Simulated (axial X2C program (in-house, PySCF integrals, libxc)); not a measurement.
## Which molecule has these constants?

Computed with an axial X2C code built on PySCF integrals, spin-free (one-electron X2C) or two-component (2c: spin–orbit coupling with atomic mean-field Coulomb and Gaunt terms, which also bring small scalar terms), in Dyall basis sets with cores contracted in-house; open shells are unrestricted.

A two-component CCSD(T) calculation in a Dyall 3-zeta basis gave Re = 2.016 Å, ωe = 1286.5 cm⁻¹, De = 1.69 eV, Ω = 1/2.

Which molecule is it?
A. SrH
B. MgH
C. RaH
D. BaH
E. CaH

E. The others have BaH 2.249 Å and 1146.2 cm⁻¹ (Ω = 1/2); MgH 1.739 Å and 1489.3 cm⁻¹ (Ω = 1/2); RaH 2.345 Å and 1100.2 cm⁻¹ (Ω = 1/2); SrH 2.157 Å and 1196.5 cm⁻¹ (Ω = 1/2).

Frozen shells (counts by l): CaH Ca 2s1p, H none, 11 electrons correlated; BaH Ba 4s3p2d, H none, 11 electrons correlated; MgH Mg 2s1p, H none, 3 electrons correlated; RaH Ra 5s4p3d1f, H none, 11 electrons correlated; SrH Sr 3s2p1d, H none, 11 electrons correlated. Coupled cluster in natural virtuals with an MP2 remainder. Where the outer core of a metal is frozen, bonds come out longer and ionisation energies lower.

Each entry is the lowest single determinant of a limited PBE0 search at one distance. De goes to single-determinant-based atoms at the same level (for ions the charge split of lowest energy) and is withheld (n/a) where an atom does not fit its ground term or J level. Main or longest-lived isotopes.

Run times: 5 timed runs behind this (inputs of 2 atoms) needed 1.1 to 47 s of wall time each (median 23 s), on one thread of AMD EPYC 7B13 (Zen 3) or Arm Neoverse V2. The hosts were shared, so the times are rough.
